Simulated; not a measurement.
Exchange energies: the exact (Fock) value of the Kohn-Sham orbitals and density-functional approximations, as 100 (|E| - |E exact|)/|E exact|, negative where the magnitude is too small. Species: Lr+ [Rn] 5f14 7s2; Sr [Kr] 5s2; P3+ [Ne] 3s2; Be [He] 2s2; Ge2+ [Ar] 3d10 4s2. Calculated with a radial shooting solver on a logarithmic mesh with Libxc functionals: non-relativistic Kohn-Sham, LDA (Slater exchange, Perdew-Wang correlation), spin-polarised, spherical densities, point nucleus. Every spin shell is full or empty, so the densities are truly spherical. Functionals are evaluated on that one density, not self-consistently.

\begin{tabular}{lrrrrr}
functional & Lr+ & Sr & P3+ & Be & Ge2+ \\ \hline
exact (hartree) & -519.504 & -101.806 & -21.5798 & -2.63650 & -76.7806 \\
LDA & -3.35 & -5.41 & -8.23 & -13.13 & -5.62 \\
RPBE & -0.20 & -0.16 & +0.15 & +0.69 & +0.09 \\
PW86 & -0.43 & +0.02 & +0.66 & +0.76 & +0.34 \\
OPTX & +2.23 & +0.93 & +0.04 & +0.04 & +0.98 \\
AM05 & -3.19 & -4.99 & -7.14 & -10.31 & -5.12 \\
SOGGA & -1.59 & -2.49 & -3.58 & -5.51 & -2.44 \\
B86b & +0.02 & +0.07 & +0.18 & -0.09 & +0.30 \\
G96 & +0.51 & +0.34 & +0.14 & -0.18 & +0.52 \\
EV93 & -0.53 & -0.07 & +1.53 & +4.87 & +0.35 \\
TPSS & -0.45 & -0.13 & +0.30 & +0.50 & +0.15 \\
r2SCAN & -0.22 & -0.04 & +0.01 & -0.23 & +0.12 \\
MVS & +0.04 & +0.02 & -0.28 & -0.33 & +0.14 \\
\end{tabular}

Run times: 5 timed runs behind this needed 0.06 to 0.3 s of wall time each (median 0.15 s), on one thread (processor not recorded).
